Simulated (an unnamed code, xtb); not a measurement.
One start relaxed at several levels (xtb for GFN2-xTB, else the unnamed code in def2-TZVP; the unnamed code runs restricted): C2H6OSi2 (intended: SMILES C1=C[SiH2][SiH2]O1), positions of C2 and O5 exchanged.

```xyz
11

C     -1.5879     0.0348     0.1964
C     -1.1121     0.9350    -0.7645
Si     1.0512    -0.5901     0.4317
Si     0.6006     0.9610    -1.0392
O     -0.7299    -0.7536     0.8525
H     -2.6480    -0.0202     0.4049
H     -1.0709    -1.4578     1.5997
H      1.8296    -0.0772     1.5686
H      1.5743    -1.8166    -0.1874
H      1.1738     2.2594    -0.6560
H      0.9194     0.5254    -2.4066
```
Charge 0, spin multiplicity 1.

The start has about Cs symmetry, which a relaxation tends to keep; saddle points are then followed down their imaginary modes, and whether a run stops on one can hang on numerical noise. Bonds are judged by distance (1.2 times the sum of covalent radii, 1.32 for bridging hydrogen, 1.5 where pieces are held stiffly; atoms across a flat four-ring of two O, N, S or halogen bridges, and doubly bridged s-block atoms, are not joined).

```csv
level,first stationary point,lowering from it (kcal/mol),final structure,point group,C–C bonds (Å),C–Si bonds (Å),O–Si bonds (Å),lowest mode (cm⁻¹),"rough cost (core-s, shared machine)"
GFN2-xTB,"first-order saddle, 23i cm⁻¹",0.0,C#C[SiH2][SiH2]O,C1,1.203,1.851,1.629,22i,-
PBE,"first-order saddle, 58i cm⁻¹",1.3,C#C[SiH2][SiH2]O,C1,1.218,1.828,1.671,45,900
B3LYP (VWN5),"first-order saddle, 60i cm⁻¹",1.3,C#C[SiH2][SiH2]O,C1,1.207,1.829,1.658,47,1000
```

PBE: Another start of this set ends 23.6 kcal/mol lower at this level (the intended structure, SMILES C1=C[SiH2][SiH2]O1; Cs).
B3LYP (VWN5): Another start of this set ends 17.7 kcal/mol lower at this level (the intended structure, SMILES C1=C[SiH2][SiH2]O1; Cs).
